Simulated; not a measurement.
The rutherfordium ion Rf2+, configuration [Hg] 5f14 6p5.5 7s2 6d0.5 (fractional occupations, a model configuration). Calculated with a radial shooting solver on a logarithmic mesh with Libxc functionals: non-relativistic Kohn-Sham, LDA (Slater exchange, Perdew-Wang correlation), spin-polarised, spherical densities, point nucleus; open shells are filled with parallel spins first (spin-orbit coupling, left out, can overturn this in heavy ions); relativity is left out, which matters for an element this heavy.

X-ray form factor f0, the Fourier transform of the density (f0(0) = 102):

| sin(theta)/lambda (1/angstrom) | f0 (electrons) |
|---|---|
| 0.05 | 100.753 |
| 0.1 | 97.511 |
| 0.15 | 93.241 |
| 0.2 | 88.615 |
| 0.25 | 83.901 |
| 0.3 | 79.218 |
| 0.4 | 70.390 |
| 0.5 | 62.762 |
| 0.6 | 56.385 |
| 0.8 | 46.575 |
| 1 | 39.631 |
| 1.25 | 33.434 |
| 1.5 | 28.519 |
| 2 | 20.501 |

The run behind this took 0.32 s (wall time) on one thread (processor not recorded).
